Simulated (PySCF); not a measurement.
A series of related molecules.

All values: PBE0/def2-SVPD (PySCF) at GFN2-xTB geometries, gas phase, one conformer each. Core orbitals are frozen in the response; Δα² is half the sum of the squared differences of the principal polarisabilities.

Task: Rank by mean static polarisability, lowest first.
A. `C=NC1=C[SiH2]S1`
B. `C#CC1=C[SiH2]S1`
C. `[H]/N=C\C1=C[SiH2]S1`
D. `CC(C)C1=C[SiH2]S1`
E. `C/N=C\C1=C[SiH2]S1`
F. `COCC1=C[SiH2]S1`

Result: C (13.17 Å³), A (13.66 Å³), B (13.89 Å³), F (14.35 Å³), E (15.21 Å³), D (15.45 Å³).

Task: Rank by dipole moment, highest first.
A. `[CH3:1]/[N:2]=[CH:3]\[C:4]1=[CH:5][SiH2:6][S:7]1` with N2–C3–C4–C5 180°
B. `[SiH3]N([SiH3])C1=C[SiH2]S1`
C. `[CH3:1][CH:2]([CH3:3])[C:4]1=[CH:5][SiH2:6][S:7]1` with C1–C2–C4–C5 7°
D. `C1(=C[SiH2]S1)C#N`
E. `[CH2:1]=[N:2][C:3]1=[CH:4][SiH2:5][S:6]1` with C1–N2–C3–C4 180°
F. `S1C(=C[SiH2]1)C#CC`

Result: D (5.06 D), A (2.71 D), F (1.94 D), C (1.70 D), B (1.41 D), E (0.44 D).

Task: Rank by HOMO–LUMO gap, highest first.
A. `N#CC1=C[SiH2]S1`
B. `CSC1=C[SiH2]S1`
C. `C1=CS[SiH2]1`
D. `C1=C(/C=N\C)S[SiH2]1`
E. `C1=C(n2cccc2)S[SiH2]1`

Result: C (5.64 eV), B (5.39 eV), E (5.26 eV), A (4.82 eV), D (4.58 eV).

All values together:

```json
{"SMILES": "C1=CS[SiH2]1", "change": "parent", "formula": "C2H4SSi", "μ (D)": "1.84", "HOMO (eV)": "-6.34", "LUMO (eV)": "-0.70", "α (Å³)": "9.95", "Δα (Å³)": "3.52", "electrons": "46", "α per electron (Å³)": "0.216"}
{"SMILES": "[H]/N=C\\C1=C[SiH2]S1", "change": "H on C replaced by CH=NH", "formula": "C3H5NSSi", "μ (D)": "3.67", "HOMO (eV)": "-6.72", "LUMO (eV)": "-2.02", "α (Å³)": "13.17", "Δα (Å³)": "7.55", "electrons": "60", "α per electron (Å³)": "0.219"}
{"SMILES": "C#CC1=C[SiH2]S1", "change": "H on C replaced by ethynyl", "formula": "C4H4SSi", "μ (D)": "1.79", "HOMO (eV)": "-6.45", "LUMO (eV)": "-1.61", "α (Å³)": "13.89", "Δα (Å³)": "9.64", "electrons": "58", "α per electron (Å³)": "0.240"}
{"SMILES": "CC#CC1=C[SiH2]S1", "change": "H on C replaced by propynyl", "formula": "C5H6SSi", "μ (D)": "1.94", "HOMO (eV)": "-6.22", "LUMO (eV)": "-1.29", "α (Å³)": "16.54", "Δα (Å³)": "13.21", "electrons": "66", "α per electron (Å³)": "0.251"}
{"SMILES": "C1=C(n2cccc2)S[SiH2]1", "change": "H on C replaced by N-pyrrolyl", "formula": "C6H7NSSi", "μ (D)": "1.76", "HOMO (eV)": "-6.25", "LUMO (eV)": "-0.99", "α (Å³)": "18.30", "Δα (Å³)": "12.74", "electrons": "80", "α per electron (Å³)": "0.229"}
{"SMILES": "N#CC1=C[SiH2]S1", "change": "H on C replaced by CN", "formula": "C3H3NSSi", "μ (D)": "5.06", "HOMO (eV)": "-7.04", "LUMO (eV)": "-2.22", "α (Å³)": "12.45", "Δα (Å³)": "7.27", "electrons": "58", "α per electron (Å³)": "0.215"}
{"SMILES": "C=NC1=C[SiH2]S1", "change": "H on C replaced by N=CH2", "formula": "C3H5NSSi", "μ (D)": "0.44", "HOMO (eV)": "-6.47", "LUMO (eV)": "-1.96", "α (Å³)": "13.66", "Δα (Å³)": "9.04", "electrons": "60", "α per electron (Å³)": "0.228"}
{"SMILES": "[SiH3]N([SiH3])C1=C[SiH2]S1", "change": "H on C replaced by N(SiH3)2", "formula": "C2H9NSSi3", "μ (D)": "1.41", "HOMO (eV)": "-6.00", "LUMO (eV)": "-0.69", "α (Å³)": "19.10", "Δα (Å³)": "8.69", "electrons": "86", "α per electron (Å³)": "0.222"}
{"SMILES": "CSC1=C[SiH2]S1", "change": "H on C replaced by SCH3", "formula": "C3H6S2Si", "μ (D)": "0.26", "HOMO (eV)": "-6.08", "LUMO (eV)": "-0.69", "α (Å³)": "15.34", "Δα (Å³)": "8.81", "electrons": "70", "α per electron (Å³)": "0.219"}
{"SMILES": "COCC1=C[SiH2]S1", "change": "H on C replaced by CH2OCH3", "formula": "C4H8OSSi", "μ (D)": "1.59", "HOMO (eV)": "-6.34", "LUMO (eV)": "-0.69", "α (Å³)": "14.35", "Δα (Å³)": "4.79", "electrons": "70", "α per electron (Å³)": "0.205"}
{"SMILES": "CC(C)C1=C[SiH2]S1", "change": "H on C replaced by iPr", "formula": "C5H10SSi", "μ (D)": "1.70", "HOMO (eV)": "-6.20", "LUMO (eV)": "-0.47", "α (Å³)": "15.45", "Δα (Å³)": "5.71", "electrons": "70", "α per electron (Å³)": "0.221"}
{"SMILES": "C/N=C\\C1=C[SiH2]S1", "change": "H on C replaced by CH=NMe", "formula": "C4H7NSSi", "μ (D)": "2.71", "HOMO (eV)": "-6.53", "LUMO (eV)": "-1.94", "α (Å³)": "15.21", "Δα (Å³)": "9.42", "electrons": "68", "α per electron (Å³)": "0.224"}
```

Conformers: `[H]/[N:1]=[CH:2]\[C:3]1=[CH:4][SiH2:5][S:6]1` with N1–C2–C3–C4 180°; `[CH:1]1=[C:2]([n:3]2[cH:4][cH:5][cH:6][cH:7]2)[S:8][SiH2:9]1` with C1–C2–N3–C4 180°; `[CH2:1]=[N:2][C:3]1=[CH:4][SiH2:5][S:6]1` with C1–N2–C3–C4 180°; `[CH3:1][S:2][C:3]1=[CH:4][SiH2:5][S:6]1` with C1–S2–C3–C4 180°; `[CH3:1][O:2][CH2:3][C:4]1=[CH:5][SiH2:6][S:7]1` with C1–O2–C3–C4 -75°, O2–C3–C4–C5 -17°; `[CH3:1][CH:2]([CH3:3])[C:4]1=[CH:5][SiH2:6][S:7]1` with C1–C2–C4–C5 7°; `[CH3:1]/[N:2]=[CH:3]\[C:4]1=[CH:5][SiH2:6][S:7]1` with N2–C3–C4–C5 180°.

Task: Give the shifts from the parent, `C1=CS[SiH2]1`.

Result: 
```csv
SMILES,change in μ (D),change in HOMO (eV),change in LUMO (eV),change in mean α (Å³)
[H]/N=C\C1=C[SiH2]S1,+1.83,-0.38,-1.32,+3.22
C#CC1=C[SiH2]S1,-0.05,-0.11,-0.91,+3.94
CC#CC1=C[SiH2]S1,+0.10,+0.12,-0.59,+6.59
C1=C(n2cccc2)S[SiH2]1,-0.08,+0.09,-0.29,+8.35
N#CC1=C[SiH2]S1,+3.22,-0.70,-1.52,+2.50
C=NC1=C[SiH2]S1,-1.40,-0.13,-1.26,+3.71
[SiH3]N([SiH3])C1=C[SiH2]S1,-0.43,+0.34,+0.01,+9.15
CSC1=C[SiH2]S1,-1.58,+0.26,+0.01,+5.39
COCC1=C[SiH2]S1,-0.25,0.00,+0.01,+4.40
CC(C)C1=C[SiH2]S1,-0.14,+0.14,+0.23,+5.50
C/N=C\C1=C[SiH2]S1,+0.87,-0.19,-1.24,+5.26
```

Task: How closely does the mean polarisability follow the number of electrons in this set?

Result: The correlation coefficient is 0.95; α per electron runs from 0.205 to 0.251 Å³.

Run times: 12 timed runs behind this (TDDFT PBE0/def2-SVPD; inputs of 8 to 17 atoms) took 13 s to 1.7 min of wall time each (median 47 s), on one thread of various Arm Neoverse processors. The hosts were shared with other jobs.
